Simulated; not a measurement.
Reactions of C₃H₆Cl₂, SMILES `ClCCCCl`.

Gas-phase electronic energies from the program, PBE0-D4/def2-TZVP geometries. CCSD(T)/CBS adds triple-zeta CCSD(T) − MP2 to the extrapolated MP2 energy (def2 sets, frozen cores). This one scheme is used for every species. DFT in def2-TZVPP. Elements past krypton have def2 core potentials. For I outer-core shells are correlated without core-valence functions, which leaves a few kJ/mol of doubt a bond. One conformer a species, not always the lowest.

```
                        reaction  CCSD(T)/CBS(def2) (kcal/mol)
 `ClCCCCl` + H₂ → `CCCl` + `CCl`                         -12.6
  `ClCCCCl` + H₂ → `CCCCl` + HCl                         -19.1
         `ClCCCCl` → `CCC(Cl)Cl`                             ?
`ClCCCCl` + HI → `ClCI` + `CCCl`                           5.0
```

Task: Fill in the missing values. (An estimate is asked.)

Result: Computed: `ClCCCCl` → `CCC(Cl)Cl`: +0.8 kcal/mol.

Largest T1 diagnostic: 0.009, for `CCC(Cl)Cl`.

Wall-clock times of runs on species here (2 to 11 atoms): PBE0-D4/def2-TZVPP single point (9 runs), 0.05 to 4.2 s each; PBE0-D4/def2-TZVP vibrational analysis (9 runs), 0.15 s to 3.3 min each. They ran on 2 to 4 threads of Arm Neoverse V1 (where recorded). Some hosts were shared, and the program was a development build.
